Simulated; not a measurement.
Problem. These are the eigenvalues of the occupied orbitals of an atom or ion with whole-number occupations (Ry). Method: Dirac Kohn-Sham, BLYP, spin-unpolarised, spherical densities, finite nucleus; Fermi nuclear charge, rms radius of each element as measured or else 0.836 A^(1/3) + 0.57 fm; computed with a radial shooting solver on a logarithmic mesh with Libxc functionals.

orbital  eigenvalue
1s1/2     -10006.78
2s1/2     -2164.798
2p1/2     -2106.512
2p3/2     -1737.225
3s1/2     -775.7828
3p1/2     -749.6952
3p3/2     -659.4932
3d3/2     -619.7942
3d5/2     -601.6949
4s1/2     -386.2073

Which element is it, and in what charge state? The configuration may be excited. Open shells, if any, fill j = l - 1/2 first.

Solution. Z = 97, berkelium, charge +67: Bk67+ in [Ar] 3d10 4s2. The list shows which subshells hold electrons but not how many an open one holds; the 1s level, -5003.4 hartree, gives Z - s = 100.0 by -(Z - s)^2/2, which with screening and relativity narrows Z to a few neighbours, and the depths of the outer levels then fix element, charge and occupations together.

Run time: the run behind this needed 0.07 s (wall time) on one thread (processor not recorded).
